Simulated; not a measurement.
`N[CH2][SbH][CH]=O` → 2 C• + 6 H• + N• + O• + Sb•  (atomization)

Isolated molecules relaxed with PBE0-D4/def2-TZVP; ΔE leaves out vibrations. CCSD(T)/CBS adds triple-zeta CCSD(T) − MP2 to the extrapolated MP2 energy (def2 sets, frozen cores). This one scheme is used for every species, atoms too. Functionals use def2-TZVPP. B3LYP here is the variant with VWN-RPA as its local correlation; programs differ in this. No spin–orbit coupling; open shells (•) take unrestricted orbitals. Spin–orbit coupling would lower the free atoms: a little for C, O. Elements past krypton have def2 core potentials. For Sb outer-core shells are correlated without core-valence functions, so the limit isn't a true one: a few kJ/mol of doubt a bond, and 10 to 20 or more in all where bonds break to atoms. One conformer a species, not always the lowest.

| level | ΔE (kJ/mol) | difference from CCSD(T)/CBS |
| --- | --- | --- |
| PBE-D4 | 3974.0 | 133.1 |
| r2SCAN-D4 | 3831.5 | -9.4 |
| PBE0-D4 | 3844.5 | 3.6 |
| B3LYP-D4 | 3862.9 | 22.0 |
| ωB97X-V | 3860.4 | 19.5 |
| ωB97M-V | 3842.6 | 1.7 |
| B2PLYP | 3795.6 | -45.3 |
| PBE | 3948.4 | 107.5 |
| r2SCAN | 3825.3 | -15.6 |
| PBE0 | 3822.9 | -18.0 |
| B3LYP | 3821.5 | -19.4 |
| HF/def2-TZVPP | 2505.6 | -1335.3 |
| MP2/def2-TZVPP | 3761.6 | -79.3 |
| SCS-MP2/def2-TZVPP | 3757.9 | -83.0 |
| CCSD/def2-TZVPP | 3632.6 | -208.3 |
| CCSD(T)/def2-TZVPP | 3714.2 | -126.7 |
| HF/def2-QZVPP | 2513.4 | -1327.5 |
| MP2/def2-QZVPP | 3837.0 | -3.9 |
| SCS-MP2/def2-QZVPP | 3844.0 | 3.1 |
| HF/CBS(def2) | 2514.6 | -1326.3 |
| MP2/CBS(def2) | 3888.2 | 47.3 |
| CCSD/CBS(def2) | 3759.2 | -81.7 |
| CCSD(T)/CBS | 3840.9 | 0 |

Largest T1 diagnostic among the species: 0.015.

The D4 term adds +41.4 kJ/mol with B3LYP and +21.6 kJ/mol with PBE0; it sums over pairs of atoms, weighted by their polarisabilities, and B3LYP, whose exchange is more repulsive, gets the larger term. From PBE to PBE0 (25 % exact exchange), in def2-TZVPP and without D4, ΔE moves by −125.6 kJ/mol: exact exchange takes away binding that semilocal exchange gives to molecules. In def2-TZVPP, CCSD(T) changes the Hartree–Fock value by +1208.6 kJ/mol (the triples alone add +81.7 kJ/mol) and MP2 changes it by +1256.0 kJ/mol; breaking electron pairs costs correlation energy, which Hartree–Fock lacks.

For atomizations the MP2-based limit and the directly extrapolated one differ by several kJ/mol either way, and by 10 to 25 for some Ge, Se and Sn compounds, so smaller differences from it don't rank the levels.

Wall-clock times of runs on species here (11 atoms): PBE-D4/def2-TZVPP single point, 2.9 s; B3LYP-D4/def2-TZVPP single point, 5.5 s; r2SCAN-D4/def2-TZVPP single point, 5.5 s; wB97M-V/def2-TZVPP single point, 14 s; MP2/def2-QZVPP single point, 29 s; CCSD(T)/def2-TZVPP single point, 5.8 min. They ran on 4 threads of Arm Neoverse V1. The hosts were shared, and the program was a development build.
